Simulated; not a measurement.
Reactions of C3H10SeSi, SMILES `CC[Se][SiH2]C`.

Isolated molecules relaxed with PBE0-D4/def2-TZVP; ΔE leaves out vibrations. CCSD(T)/CBS adds triple-zeta CCSD(T) − MP2 to the extrapolated MP2 energy (def2 sets, frozen cores). This one scheme is used for every species. Functionals use def2-TZVPP. Open shells (•) are unrestricted, without spin–orbit coupling. Elements past krypton have def2 core potentials. For Ge, Se, Te outer-core shells are correlated without core-valence functions, which leaves a few kJ/mol of doubt a bond. Scalar relativity is left out up to krypton. Each species was taken in one conformer, which may not be the lowest.

```tsv
reaction	HF/CBS(def2) (kJ/mol)	B2PLYP (kJ/mol)	ωB97X-V (kJ/mol)	CCSD(T)/CBS(def2) (kJ/mol)
`CC[Se][SiH2]C` + `OBO` → `CC[Se]B(O)O` + `C[SiH3]`	11	9	8	11
`CC[Se][SiH2]C` + `C=[CH][GeH3]` → `C=C[Se][SiH2]C` + `C[CH2][GeH3]`	11	1	2	2
`CC[Se][SiH2]C` + `BF` → `CC[Se]BF` + `C[SiH3]`	-11	-21	-18	-16
`CC[Se][SiH2]C` + BH₃ → `B[Se][SiH2]C` + `CC`	-132	-143	-137	-140
`CC[Se][SiH2]C` → `CC[Se]C` + `[SiH2]`	317	333	349	343
`CC[Se][SiH2]C` + `NC[TeH]` → `CNC[TeH]` + `C[SiH2][Se]C`	22	25	25	29
`CC[Se][SiH2]C` → `CC[Se]`• + `C[SiH2]`•	228	323	341	352
`CC[Se][SiH2]C` + `CC(F)S` → `C[SiH2]C(F)S` + `CC[Se]C`	101	92	93	96
`CC[Se][SiH2]C` + `OCO` → `C[SiH2]OCO` + `CC[SeH]`	-47	-33	-30	-24
`CC[Se][SiH2]C` + `CC(=N)O` → `COC(C)=N` + `CC[Se][SiH3]`	76	86	86	91
```

Largest T1 diagnostic: 0.014, for `[SiH2]`.

Wall-clock times of runs on species here (3 to 15 atoms): PBE0-D4/def2-TZVPP single point (27 runs), 0.25 to 8.5 s each on 2 to 4 threads, plus one NVIDIA H100 GPU for 3 of the runs; PBE0-D4/def2-TZVP vibrational analysis (18 runs), 0.9 s to 4.3 min each on 2 to 4 threads. They ran on various AMD EPYC, Arm Neoverse and Intel Xeon processors (where recorded). Some hosts and some GPUs were shared, and the program was a development build.
